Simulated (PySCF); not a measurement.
C₃H₅BFNO. Atoms are numbered in the order given.

```xyz
12

C     -2.2730     0.1982    -0.1157
N     -0.9193     0.0209    -0.6090
C     -0.2034    -1.2125    -0.2662
C      0.9207    -0.6727     0.2464
F      2.0862    -1.2244     0.5695
B      0.2590     0.7270    -0.0533
O      0.5441     2.0249     0.1162
H     -2.3781     0.0161     0.9756
H     -2.9707    -0.4802    -0.6355
H     -2.6128     1.2262    -0.3222
H     -0.5555    -2.2216    -0.5053
H     -0.1370     2.6211    -0.2244
```
Charge 0, spin multiplicity 1.

Geometry optimised at B3LYP-D3(BJ)/def2-SVP. This is a generated structure with no PubChem entry under its InChIKey; it may be hypothetical. One conformer was computed; it need not be the lowest.

All values below come from PySCF with r2SCAN/def2-TZVP.

ESP charges are fitted to the potential on shells at 1.4 to 2.0 van der Waals radii. Atomic charges (e):

```tsv
atom	meta-Löwdin	Mulliken	ESP fit	IAO	Löwdin
C1	-0.24	-0.24	-0.41	-0.31	-0.31
N2	-0.30	-0.23	-0.39	-0.37	0.19
C3	-0.03	-0.05	-0.13	-0.05	-0.07
C4	0.11	0.09	-0.01	0.09	-0.20
F5	-0.24	-0.21	-0.13	-0.25	0.20
B6	0.37	0.25	0.58	0.46	-0.73
O7	-0.47	-0.39	-0.62	-0.51	0.23
H8	0.09	0.09	0.13	0.11	0.11
H9	0.12	0.12	0.18	0.15	0.12
H10	0.11	0.10	0.15	0.14	0.12
H11	0.13	0.12	0.21	0.16	0.13
H12	0.36	0.33	0.45	0.38	0.22
```

Computed Mayer and Wiberg (Löwdin basis) orders of the bonds:
| bond | Mayer | Wiberg |
|---|---|---|
| C1–N2 | 0.91 | 1.32 |
| N2–C3 | 0.94 | 1.17 |
| C3–C4 | 1.68 | 1.82 |
| C4–F5 | 1.01 | 1.77 |
| N2–B6 | 1.09 | 1.31 |
| C4–B6 | 1.08 | 1.12 |
| B6–O7 | 1.39 | 2.07 |
| C1–H8 | 0.95 | 0.92 |
| C1–H9 | 0.98 | 0.92 |
| C1–H10 | 0.98 | 0.91 |
| C3–H11 | 0.94 | 0.87 |
| O7–H12 | 0.86 | 0.93 |
